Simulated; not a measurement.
Values are calculated unless marked as measured or tabulated.
How relativity changes the ionisation of the einsteinium ion Es3+ ([Rn] 5f10) to Es4+ ([Rn] 5f9). Spin-unpolarised spherical Kohn-Sham, BLYP, point nucleus unless stated (finite: rms radius 5.8505 fm), a radial shooting solver on a logarithmic mesh with Libxc functionals. A level marked "c x" has the speed of light scaled by that factor and shares open shells by 2j + 1; other Dirac levels either fill j = l - 1/2 first or share by 2j + 1.

level,E(Es3+) (hartree),E(Es4+) (hartree),IE (eV),HOMO,<r> HOMO (bohr)
non-rel.,-30548.8933,-30547.0444,50.311,5f,1.015
scalar-rel.,-33830.7520,-33829.2173,41.761,5f,1.093
"scalar-rel., finite nucleus",-33794.2170,-33792.6816,41.781,5f,1.093
"Dirac, 2j+1 shares",-34006.8506,-34005.3314,41.339,5f7/2,1.113
"Dirac, low j first",-34006.9705,-34005.4903,40.277,5f7/2,1.115
"Dirac, 2j+1 shares, finite nucleus",-33969.3577,-33967.8377,41.362,5f7/2,1.112
"Dirac, c x 2",-31225.6260,-31223.8593,48.076,5f7/2,1.035
"Dirac, c x 3",-30839.1382,-30837.3257,49.319,5f7/2,1.024

NIST Atomic Spectra Database: 38.8 eV (semi-empirical). The relativistic part of the total energy of Es3+ is -3420 hartree (Dirac, 2j+1 shares, finite nucleus), 11 % of the non-relativistic value. Spin polarisation and multiplet splitting of open shells are left out at every level.

Beside tabulated values, note that relativity, absent from the non-relativistic runs, is large for the heavy elements, and spin-unpolarised runs miss the spin-polarisation part of the exchange energy of open shells, and scalar-relativistic runs lack spin-orbit coupling.

Run times: 16 timed runs behind this took 0.12 to 0.2 s of wall time each (median 0.18 s), on one thread (processor not recorded).
